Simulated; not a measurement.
Consider the substitution at a C–Ge bond: `C[CH](C)[GeH]` + `[OH][AlH][Cl]` → `CC(C)[O][AlH][Cl]` + `[GeH2]`.

Program: an electronic-structure code. Geometries: PBE0-D4/def2-TZVP. ΔE: electronic, gas phase. CCSD(T)/CBS is the MP2 limit (def2-TZVPP, def2-QZVPP) plus CCSD(T) − MP2 in def2-TZVPP, frozen cores. This one scheme is used for every species. Functionals use def2-TZVPP. For Ge outer-core shells are correlated without core-valence functions, which leaves a few kJ/mol of doubt a bond. Scalar relativity is left out up to krypton. Each species was taken in one conformer, which may not be the lowest.

`C[CH](C)[GeH]`:

```xyz
12

C     0.842   -0.511    0.906
C     0.413    0.073   -0.429
C    -1.026   -0.304   -0.775
Ge    0.453    2.075   -0.512
H     1.869   -0.240    1.169
H     0.191   -0.158    1.712
H     0.791   -1.607    0.894
H     1.073   -0.301   -1.220
H    -1.133   -1.391   -0.870
H    -1.718    0.024    0.007
H    -1.364    0.127   -1.725
H    -0.391    2.213    0.843
```

`[OH][AlH][Cl]`:

Z-matrix (Å, degrees):
```
Al
O 1 1.684
Cl 1 2.096 2 119.8
H 1 1.563 2 119.3 3 180.0
H 2 0.956 1 124.3 3 0.0
```

`CC(C)[O][AlH][Cl]`:

Z-matrix (Å, degrees):
```
C
C 1 1.515
H 1 1.092 2 110.7
H 1 1.093 2 110.8 3 -120.1
H 1 1.093 2 110.1 3 119.8
C 2 1.515 1 112.1 3 179.5
O 2 1.413 1 109.0 3 -59.8
H 2 1.099 1 108.7 3 59.3
H 6 1.092 2 110.8 1 -59.5
H 6 1.092 2 110.7 1 -179.6
H 6 1.093 2 110.1 1 60.6
Al 7 1.673 2 136.0 1 117.4
Cl 12 2.098 7 118.9 2 0.0
H 12 1.564 7 120.1 2 -180.0
```

`[GeH2]`:

Cartesian coordinates in Å:
```
Ge 0.339 0.408 -0.526
H 0.813 -0.718 0.498
H -1.152 0.310 0.028
```

| level | ΔE (kcal/mol) |
| --- | --- |
| PBE-D4 | 12.4 |
| RPA@PBE/def2-TZVPP | 10.4 |
| CCSD/def2-SVP | 5.4 |
| HF/CBS(def2) | 5.8 |

Q: What does CCSD(T)/CBS give? (Best estimate.)

A: Computed: +13.7 kcal/mol. The listed levels differ from it by -1.3, -3.3, -8.3, -7.9 kcal/mol.

Largest T1 diagnostic among the species: 0.012.

From BLYP to BHLYP (50 % exact exchange), in def2-TZVPP and without D4, ΔE moves by −1.5 kcal/mol. In def2-TZVPP, CCSD(T) changes the Hartree–Fock value by +6.1 kcal/mol (the triples alone add +0.7 kcal/mol) and MP2 changes it by +9.1 kcal/mol. Leaving LDA and LC-ωPBE aside and taking each functional with its dispersion term where it has one, the values, not all of them listed here, spread over 3.9 kcal/mol, from B97M-V to PBE-QIDH.

CCSD(T)/CBS has its own doubt, a few kJ/mol and more with outer-core shells, so smaller differences from it don't rank the levels.

Wall times of runs on species here (3 to 14 atoms): PBE-D4/def2-TZVPP single point (4 runs), 0.6 to 9.1 s each on 2 to 4 threads; CCSD(T)/def2-SVP single point (4 runs), 0.35 to 29 s each on 2 to 4 threads; LC-wPBE/def2-TZVPP single point (2 runs), 2.4 to 9.5 s each on 2 to 4 threads; CCSD(T)/def2-TZVPP single point (4 runs), 1.2 s to 2.5 min each on 2 to 4 threads, plus one NVIDIA H100 GPU for one of the runs; MP2/def2-QZVPP single point (2 runs), 7 to 27 s each on 2 to 4 threads, plus one NVIDIA H100 GPU for one of the runs; CCSD(T)/def2-QZVPP single point (2 runs), 6.5 s to 3.2 min each on 2 threads. The processor was Arm Neoverse V2 (where recorded). Some hosts and some GPUs were shared, and the program was a development build.
